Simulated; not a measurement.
Relaxation of a periodic cell of 23 atoms, ZrC₁₈Cl₄ (surface graphene monolayer, adsorbate ZrCl4), to a largest force component of 0.03 eV/Å in at most 60 steps.

The calculation used DFT PBEsol, scalar-relativistic, plane waves, PAW. Settings: PAW set soft_1, cutoff 420 eV, k mesh 2x2x1, gaussian smearing 0.02 eV, no spin polarisation.

```xyz
23
Lattice="7.3980 0.0000 0.0000 -3.6990 6.4069 0.0000 0.0000 0.0000 13.0000" Properties=species:S:1:pos:R:3
C 0.000 0.000 1.000
C 1.233 0.712 1.000
C -1.233 2.136 1.000
C 0.000 2.847 1.000
C -2.466 4.271 1.000
C -1.233 4.983 1.000
C 2.466 0.000 1.000
C 3.699 0.712 1.000
C 1.233 2.136 1.000
C 2.466 2.847 1.000
C 0.000 4.271 1.000
C 1.233 4.983 1.000
C 4.932 0.000 1.000
C 6.165 0.712 1.000
C 3.699 2.136 1.000
C 4.932 2.847 1.000
C 2.466 4.271 1.000
C 3.699 4.983 1.000
Zr 2.055 3.085 3.570
Cl 0.244 4.329 2.794
Cl 1.882 0.896 2.794
Cl 4.036 4.030 2.794
Cl 2.055 3.085 5.900
```

Where does it end, and by what steps?

The forces met the threshold. The force dipped under the threshold on the way, but the program's further checks kept it going. Limits of this set-up: slab without dipole correction, no dispersion correction for a molecule that may bind weakly, PAW files made for another functional, a typed lattice constant that wasn't relaxed here. After 23 steps the energy has fallen by 14.090 eV; Cl20 moved furthest, 1.65 Å. The start is strongly strained (largest force component 11 eV/Å), so its close contacts needn't be bonds. Parted: C2–Cl21 (1.92 → 3.67 Å), C5–Cl22 (2.02 → 3.78 Å), C9–Zr19 (2.86 → 4.61 Å), C10–Zr19 (2.61 → 4.40 Å), C11–Cl20 (1.81 → 3.82 Å), C17–Zr19 (2.86 → 4.61 Å).

```json
{"step": "0", "energy less start (eV)": "0.0000", "largest force component (eV/Å)": "11.148", "accepted": "yes"}
{"step": "1", "energy less start (eV)": "-5.5127", "largest force component (eV/Å)": "7.440", "accepted": "yes"}
{"step": "2", "energy less start (eV)": "-9.2669", "largest force component (eV/Å)": "4.384", "accepted": "yes"}
{"step": "3", "energy less start (eV)": "-11.4764", "largest force component (eV/Å)": "2.623", "accepted": "yes"}
{"step": "4", "energy less start (eV)": "-12.7412", "largest force component (eV/Å)": "1.223", "accepted": "yes"}
{"step": "5", "energy less start (eV)": "-13.3505", "largest force component (eV/Å)": "0.845", "accepted": "yes"}
{"step": "6", "energy less start (eV)": "-13.6149", "largest force component (eV/Å)": "0.498", "accepted": "yes"}
{"step": "7", "energy less start (eV)": "-13.8046", "largest force component (eV/Å)": "0.369", "accepted": "yes"}
{"step": "8", "energy less start (eV)": "-13.9398", "largest force component (eV/Å)": "0.261", "accepted": "yes"}
{"step": "9", "energy less start (eV)": "-14.0242", "largest force component (eV/Å)": "0.160", "accepted": "yes"}
{"step": "10", "energy less start (eV)": "-14.0431", "largest force component (eV/Å)": "0.357", "accepted": "yes"}
{"step": "11", "energy less start (eV)": "-14.0725", "largest force component (eV/Å)": "0.079", "accepted": "yes"}
{"step": "12", "energy less start (eV)": "-14.0639", "largest force component (eV/Å)": "0.334", "accepted": "no"}
{"step": "13", "energy less start (eV)": "-14.0762", "largest force component (eV/Å)": "0.027", "accepted": "yes"}
{"step": "14", "energy less start (eV)": "-14.0795", "largest force component (eV/Å)": "0.068", "accepted": "yes"}
{"step": "15", "energy less start (eV)": "-14.0813", "largest force component (eV/Å)": "0.039", "accepted": "yes"}
{"step": "16", "energy less start (eV)": "-14.0829", "largest force component (eV/Å)": "0.035", "accepted": "yes"}
{"step": "17", "energy less start (eV)": "-14.0842", "largest force component (eV/Å)": "0.095", "accepted": "yes"}
{"step": "18", "energy less start (eV)": "-14.0855", "largest force component (eV/Å)": "0.085", "accepted": "yes"}
{"step": "19", "energy less start (eV)": "-14.0885", "largest force component (eV/Å)": "0.046", "accepted": "yes"}
{"step": "20", "energy less start (eV)": "-14.0882", "largest force component (eV/Å)": "0.026", "accepted": "no"}
{"step": "21", "energy less start (eV)": "-14.0892", "largest force component (eV/Å)": "0.019", "accepted": "yes"}
{"step": "22", "energy less start (eV)": "-14.0895", "largest force component (eV/Å)": "0.031", "accepted": "yes"}
{"step": "23", "energy less start (eV)": "-14.0896", "largest force component (eV/Å)": "0.015", "accepted": "yes"}
```

```xyz
23
Lattice="7.3980 0.0000 0.0000 -3.6990 6.4069 0.0000 0.0000 0.0000 13.0000" Properties=species:S:1:pos:R:3
C -0.074 0.040 0.599
C 1.170 0.744 0.598
C -1.307 2.175 0.599
C -0.063 2.880 0.600
C -2.540 4.311 0.598
C -1.296 5.015 0.598
C 2.392 0.039 0.598
C 3.636 0.744 0.600
C 1.159 2.175 0.601
C 2.403 2.880 0.603
C -0.074 4.311 0.598
C 1.170 5.016 0.598
C 4.858 0.039 0.599
C 6.102 0.744 0.599
C 3.626 2.175 0.602
C 4.869 2.880 0.598
C 2.392 4.311 0.600
C 3.636 5.016 0.599
Zr 2.301 2.955 5.001
Cl 0.890 4.644 4.283
Cl 1.529 0.907 4.245
Cl 4.448 3.335 4.223
Cl 2.335 2.938 7.314
```

Whether the end is a true minimum wasn't checked by a vibrational analysis.

The run took 5.1 min on 2 threads of Intel(R) Xeon(R) Processor @ 2.50GHz (Skylake/Cascade Lake) (shared host), peak memory 0.97 GiB.
